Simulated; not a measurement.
Gas-phase electronic energies from the program, PBE0-D4/def2-TZVP geometries. CBS: MP2 limit from def2 TZ/QZ plus the TZ coupled-cluster correction, frozen cores. Functionals use def2-TZVPP. One conformer a species, not always the lowest.

`C[SiH](F)C=N` + `CC(C)S` → `CSC(C)C` + `N=C[SiH2]F`  (substitution at a C–Si bond)

`C[SiH](F)C=N`:

```xyz
11

C     0.600   -1.440   -0.615
Si   -0.473    0.065   -0.484
F    -1.876   -0.327    0.191
C     0.262    1.372    0.656
N    -0.286    1.790    1.723
H     1.567   -1.177   -1.053
H     0.136   -2.196   -1.253
H     0.781   -1.879    0.369
H    -0.762    0.644   -1.821
H     1.237    1.817    0.412
H    -1.187    1.329    1.876
```

`CC(C)S`:

Cartesian coordinates in Å:
```
C 0.959 0.815 -0.430
C 0.052 -0.400 -0.368
C -0.385 -0.721 1.049
S -1.369 -0.245 -1.498
H 1.281 1.018 -1.452
H 0.439 1.702 -0.057
H 1.846 0.662 0.192
H 0.583 -1.263 -0.782
H 0.487 -0.892 1.689
H -0.952 0.112 1.475
H -1.017 -1.609 1.078
H -1.924 0.821 -0.895
```

`CSC(C)C`:

Z-matrix (Å, degrees):
```
C
S 1 1.797
H 1 1.091 2 105.9
H 1 1.091 2 112.1 3 117.9
H 1 1.091 2 112.1 3 -117.9
C 2 1.819 1 102.5 3 -180.0
C 6 1.519 2 112.7 1 64.2
C 6 1.519 2 112.7 1 -64.2
H 6 1.096 2 101.2 1 180.0
H 7 1.091 6 111.2 2 52.8
H 7 1.094 6 110.3 2 173.3
H 7 1.093 6 111.2 2 -67.9
H 8 1.094 6 110.3 2 -173.4
H 8 1.091 6 111.2 2 -52.9
H 8 1.093 6 111.2 2 67.8
```

`N=C[SiH2]F`:

Cartesian coordinates in Å:
```
N -0.547 -1.561 -0.809
C 0.381 -0.733 -0.558
Si 0.161 0.830 0.466
F -1.379 0.852 0.901
H -1.430 -1.268 -0.382
H 1.368 -0.968 -0.978
H 0.999 0.802 1.689
H 0.447 2.048 -0.329
```

| level | ΔE (eV) |
| --- | --- |
| PBE | 0.63 |
| HF/def2-QZVPP | 0.64 |

Q: What does CCSD(T)/CBS give? (Best estimate.)

A: the program gave: +0.62 eV. The listed levels differ from it by 0.01, 0.02 eV.

Largest T1 diagnostic among the species: 0.012.

CCSD(T)/CBS has its own doubt, a few kJ/mol and more with outer-core shells, so smaller differences from it don't rank the levels.

Wall times of runs on species here (8 to 15 atoms): PBE0-D4/def2-TZVPP single point (4 runs), 1.8 to 4.2 s each; MP2/def2-QZVPP single point (4 runs), 14 to 46 s each; PBE0-D4/def2-TZVP relaxation (4 runs), 10 to 36 s each; PBE0-D4/def2-TZVP vibrational analysis (3 runs), 93 s to 4.4 min each; CCSD(T)/def2-TZVPP single point (4 runs), 59 s to 17 min each. They ran on 2 to 4 threads of Arm Neoverse V1 (where recorded). Some hosts were shared with other jobs. The program was a development build.
